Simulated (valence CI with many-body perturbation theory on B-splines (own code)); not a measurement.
## Sg LXXXIII: one-electron terms

Method: configuration interaction combined with many-body perturbation theory (CI+MBPT): six valence electrons over a frozen Dirac-Fock core [Ar], a basis of 7 s, 7 p, 8 d, 6 f, 4 g, 1 h functions for each j, with the one-electron correlation potential Σ1, the two-electron term Σ2, the three-electron term Σ3, Breit, model QED; selected CI, second order for the rest, scaled by the run's own slope (own B-spline code, finite nucleus).

No measured spectrum was set against this ion. As an estimate, large intervals hold to a few tenths of a per cent, small ones and those within an open d or f shell to about a per cent. Among the levels kept, up to 400 cm⁻¹ of a level comes from second order outside the variational space, and about a tenth of that is noise between levels of different J, which matters for small intervals. The list stops below the first excitations out of the core. Only levels of the ground parity were solved; by the run's estimate the other parity begins above the list, which can be wrong where configurations are misplaced.

These are the spectroscopic orbitals of the CI (the correlating ones are not listed), shaped by the core and the other valence electrons. h is the expectation value of the core's Dirac-Fock operator, without the valence repulsion; Σ1 is computed up to l = 3 at one energy for each symmetry, that of its lowest orbital but kept below the first core excitation, so for empty shells it is not the orbital's own correlation shift; Breit and QED include the response of the core, and the two lowest orbitals of each symmetry also the frequency dependence of Breit exchange, which makes a step in that column.

```csv
Orbital,h (hartree),Σ1 (cm⁻¹),Breit (cm⁻¹),QED (cm⁻¹),⟨r⟩ (bohr)
4s1/2,-304.48,-10193,69942,54140,0.2232
5s1/2,-186.08,-3807,33029,26499,0.3662
6s1/2,-125.32,-1890,17785,14716,0.5460
4p1/2,-298.72,-12181,110451,11431,0.2168
5p1/2,-183.23,-4482,53398,5657,0.3614
6p1/2,-123.72,-2233,28530,3160,0.5429
4p3/2,-268.03,-9565,47334,11901,0.2441
5p3/2,-168.22,-3833,24002,6117,0.3952
6p3/2,-115.29,-1968,16057,3498,0.5838
3d3/2,-477.81,-24353,121556,-5282,0.1062
4d3/2,-260.94,-12343,46535,-1057,0.2265
5d3/2,-164.75,-4915,23058,-382,0.3817
3d5/2,-462.58,-17376,65430,1636,0.1116
4d5/2,-254.87,-10722,25575,1410,0.2331
5d5/2,-161.68,-4149,12733,825,0.3899
4f5/2,-248.83,-28867,9503,-1791,0.2043
5f5/2,-158.87,-11206,4270,-851,0.3633
4f7/2,-246.45,-19071,2608,-443,0.2074
5f7/2,-157.61,-7481,1414,-166,0.3671
5g7/2,-155.96,,873,-300,0.3253
5g9/2,-155.31,,88.9,48.9,0.3274
```

Among the shells of the start configuration 3d6, Σ1 is largest in size for 3d3/2, where it is 0.023 % of h.

Lowest root of each symmetry, sizes in configuration state functions:

```
J  Parity  Roots  Reference  Variational  Second order  Change by selected CI (cm⁻¹)  Change by second order (cm⁻¹)
0    even      2         26        13116         47037                        -45874                             -6
1    even      2         60        30344        117333                        -37416                            -16
2    even      3         86        29449        156506                        -39685                           -141
3    even      3         88        28004         48852                        -35374                           -302
4    even      3         77        29181        187918                        -37528                           -225
5    even      1         52        27337         40913                        -35961                           -213
6    even      1         31        27624         27212                        -35657                            -83
```

Timing: the run behind this took 2.8 min (wall time) on one thread of Intel Xeon at 2.3 GHz. The host was shared with other jobs.
